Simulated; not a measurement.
`C[N]([SiH3])[ZnH]`, relaxed with RKS PBE0-D4/def2-TZVP from a PBE-D4/def2-SVP geometry. The force threshold is 0.005 eV/Å; the program also tests the step.

Total charge 0; spin multiplicity 1.

Start:

```xyz
11

C     0.598   -1.336   -0.309
N     0.145   -0.057    0.231
Si   -0.952    0.928   -0.691
Zn    0.721    0.626    1.839
H    -0.252   -2.012   -0.568
H     1.228   -1.894    0.416
H     1.210   -1.222   -1.236
H    -0.402    1.377   -2.029
H    -2.273    0.248   -0.981
H    -1.213    2.155    0.152
H     1.191    1.186    3.178
```

(1) How much energy does the relaxation release, and in how many steps? (Estimate.)

(2) Which bonds change most? (Best estimate.)

(3) Give the relaxed structure. (Best estimate.)

Answers

(1) The program gave: 4.07 kJ/mol, in 12 steps, 1 of them rejected.

(2) The calculation gave: N2–Si3 from 1.739 to 1.711 Å; Si3–H8 from 1.514 to 1.495 Å; Si3–H9 from 1.514 to 1.495 Å; C1–H7 from 1.117 to 1.098 Å.

(3) Computed: 
```xyz
11

C     0.585   -1.310   -0.312
N     0.151   -0.032    0.232
Si   -0.931    0.918   -0.693
Zn    0.706    0.606    1.855
H    -0.260   -1.989   -0.486
H     1.273   -1.829    0.361
H     1.110   -1.191   -1.269
H    -0.376    1.311   -2.024
H    -2.229    0.230   -0.966
H    -1.200    2.155    0.098
H     1.170    1.131    3.204
```

Wall-clock times of runs on this molecule (11 atoms): PBE0-D4/def2-SVP single point, 0.75 s; PBE0-D4/def2-TZVP relaxation, 25 s; PBE0-D4/def2-TZVP vibrational analysis, 85 s. They ran on 4 threads of Intel Xeon 6985P-C. The hosts were shared with other jobs. The program was a development build.
